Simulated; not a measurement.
1,2-elimination

Start structure (BH2ClO2, singlet), relaxed at PBE0-D4/def2-TZVP:

```tsv
atom	x (Å)	y (Å)	z (Å)
B1	0.1014	0.2203	-0.0797
O2	-0.0150	-0.8237	0.7789
O3	-0.6717	0.3046	-1.1817
H4	-1.2754	-0.4403	-1.2570
Cl5	1.2744	1.5139	0.2143
H6	0.5863	-0.7749	1.5251
```

The step: BH₂ClO₂ ([OH][B]([OH])[Cl]) → BClO + H₂O (still joined by a long B–O bond); bonds formed: O2–H4; bonds broken: O3–H4; bonds weakened to dative contacts: B1–O2. Program: an electronic-structure code. Basis: def2-TZVPP and def2-QZVPP. Cores are frozen in the correlated methods. Extrapolation: Hartree–Fock as exp(−7.88 √X), correlation as X^−2.97. Energies below are by CCSD(T) at an estimated basis limit (MP2 extrapolated from triple and quadruple zeta, plus CCSD(T) − MP2 in triple zeta).

Q: What are the electronic barrier and the energy of the step, from the start structure to the end structure? (To be estimated.)

A: Computed: Barrier 57.56 kcal/mol; step energy 47.65 kcal/mol (uphill); reverse barrier, their difference, 9.91 kcal/mol. Barrier and step energy count from the start structure, the reverse barrier from the end structure.

The saddle point: One imaginary mode of 1256i cm⁻¹.
```csv
pair,start (Å),saddle (Å),end (Å)
O2–H4,2.42,1.12,0.97
B1–O2,1.36,1.56,1.68
O3–H4,0.96,1.44,2.40
```

Zero-point energy (harmonic, PBE0-D4): ZPE is 22.31 kcal/mol at the start and 19.11 kcal/mol at the saddle, so the barrier goes from 57.56 to 54.37 kcal/mol.

First-order rate constant out of the start structure at 498 K by transition-state theory, with harmonic vibrational free energies alone and no tunnelling: ΔA‡ = 54.52 kcal/mol, so k = (kB T/h) exp(−ΔA‡/kB T) ≈ 10^-11 s⁻¹ (an order of magnitude at best: rotation, the number of equivalent paths and anharmonicity are left out).

No T1 diagnostic of these runs exceeds 0.015.

Labels in which every atom is bracketed show which atoms are joined, not bond orders.

For scale, one of the runs: CCSD(T)/def2-TZVPP, 163 basis functions, launched by `dft run in.yaml --threads 2 --pin off --events-out ev --progress --plain --max-ram 4352MiB`. Time: 13 s of wall clock on 2 CPU threads of an Intel Xeon 6975P-C; the host was shared. Peak host memory: 1.4 GiB.
